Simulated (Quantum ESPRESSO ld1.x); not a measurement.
Results of a calculation; reference values are marked as such.
All-electron atom: Cm II in [Rn] 5f7 7s2. Code: ld1.x of Quantum ESPRESSO 7.5. Model: Dirac Kohn-Sham, PBE, spin-unpolarised, spherical densities, point nucleus; open shells fill j = l - 1/2 first.

Radial electron density D(r) = 4 pi r^2 rho(r):

r (bohr),D(r) (e/bohr)
0.0005228,12.87
0.0006135,15.89
0.0007199,19.55
0.0008381,23.73
0.0009835,28.98
0.001154,35.22
0.001354,42.56
0.001577,50.62
0.00185,60.30
0.002171,71.18
0.002548,83.12
0.002967,95.21
0.003481,108.3
0.004085,121.2
0.004794,133.0
0.005581,142.3
0.00655,149.4
0.007686,152.7
0.00902,152.0
0.0105,148.0
0.01232,141.7
0.01446,135.6
0.01697,132.9
0.01991,136.3
0.02318,146.2
0.02721,161.8
0.03193,177.7
0.03746,187.2
0.04362,185.5
0.05118,173.3
0.06006,158.4
0.07049,152.3
0.08206,160.3
0.09629,176.7
0.113,184.1
0.1326,169.7
0.1544,141.7
0.1812,119.1
0.2126,119.3
0.2495,132.3
0.2904,133.3
0.3408,110.8
0.4,77.58
0.4694,54.34
0.5508,46.38
0.6412,44.06
0.7525,38.51
0.8831,29.82
1.036,21.97
1.206,16.71
1.416,12.50
1.661,8.689
1.95,5.420
2.27,3.223
2.664,1.896
3.126,1.215
3.668,0.7989
4.27,0.4853
5.011,0.2360
5.881,0.08937
6.901,0.02504
8.034,0.005367
9.428,0.0007131

D(r) has 4 maxima, at r = 0.00806, 0.0396, 0.111, 0.272 bohr, and minima at 0.0170, 0.0694, 0.195 bohr, inside which lie 2.09, 10.81, 30.14 electrons.

The calculation behind this needed 1.1 s (wall time) on one thread (processor not recorded).
